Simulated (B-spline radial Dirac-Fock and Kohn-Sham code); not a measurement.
# 2p1/2 emission of Cm³⁺

System: the Cm³⁺ ion, configuration [Rn] 5f7, inside a Watson sphere of charge -3 and radius 2.2 Å (a model of the Madelung potential; inside it an electron's potential energy is raised by 19.6 eV).

The computed values come from a radial finite-basis atomic code: independent-particle rates on relativistic LDA orbitals of the hole state (multipoles up to L = 3, Coulomb Auger matrix elements, transition energies from Dirac-Fock).

```
 line  multipole  energy (eV)  width (meV)  share (%)
   Lη         E1      17306.8          111       2.11
L2-M3         E2      18805.4         6.13      0.117
  Lβ1         E1      19425.2         3960       75.5
  Lγ5         E1      21960.7         30.7      0.586
L2-N3         E2      22438.8         1.91     0.0365
  Lγ1         E1      22727.9          923       17.6
L2-N6         E2      23163.9         6.48      0.124
L2-O1         E1      23262.8         8.32      0.159
  Lγ6         E1      23523.0          194       3.70
L2-P1         E1      23597.7         1.75     0.0334
```

The listed lines hold 100.0 % of the radiative rate. The radiative width is 5.24 eV in the length form and 5.38 eV in the velocity form; the two differ because the transition energies are not eigenvalue differences of the potential that gave the orbitals.
